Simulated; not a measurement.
Au3+, configuration [Xe] 4f14 5d8.

Calculated with a radial shooting solver on a logarithmic mesh with Libxc functionals: Dirac Kohn-Sham, LDA (Slater exchange, Perdew-Wang correlation), spin-unpolarised, spherical densities, finite nucleus; open shells are shared between the two j in proportion to 2j + 1; Fermi nuclear charge, rms radius 5.4371 fm.

Energy parts (hartree):
part                       energy
total                 -19030.8477
kinetic                21842.2442
electron-nucleus      -47828.8003
Hartree                 7309.2872
exchange-correlation    -353.5787

Orbitals (lengths in bohr, moments of r in powers of bohr; <r^-3> diverges for s and p1/2; r(max) is where P^2 peaks):
orbital,occ.,eigenvalue (hartree),<r^-3>,r(max)
1s1/2,2,-2961.328,-,0.01043
2s1/2,2,-523.2873,-,0.06044
2p1/2,2,-502.1853,-,0.04447
2p3/2,4,-434.8054,20500,0.05185
3s1/2,2,-124.5158,-,0.1701
3p1/2,2,-114.9642,-,0.1586
3p3/2,4,-100.0991,4763,0.1737
3d3/2,4,-84.11481,832.3,0.1351
3d5/2,6,-80.91678,690.4,0.1393
4s1/2,2,-28.05267,-,0.3834
4p1/2,2,-23.97239,-,0.3814
4p3/2,4,-20.39817,1147,0.4124
4d3/2,4,-13.69140,179.8,0.4052
4d5/2,6,-13.02556,145.7,0.4148
5s1/2,2,-5.31696,-,0.8475
4f5/2,6,-4.41358,30.32,0.3726
4f7/2,8,-4.27323,28.80,0.3772
5p1/2,2,-3.98015,-,0.8943
5p3/2,4,-3.35685,196.8,0.9738
5d3/2,3.2,-1.54430,19.00,1.167
5d5/2,4.8,-1.47582,15.01,1.202
6s1/2,0,-1.23693,-,2.048
6p1/2,0,-0.93637,-,2.338
6p3/2,0,-0.85346,26.95,2.541
6d3/2,0,-0.49289,2.571,3.576
6d5/2,0,-0.48342,2.126,3.657
5f5/2,0,-0.36472,0.2052,3.374
5f7/2,0,-0.36391,0.1990,3.390

The highest occupied level is 5d5/2 at -40.159 eV. The electron density at the nucleus is 2.134e+06 e/bohr^3. The density falls to 0.001 e/bohr^3 at r = 3.29 bohr.

Time and hardware: the calculation behind this took 0.26 s of wall time on one thread (processor not recorded).
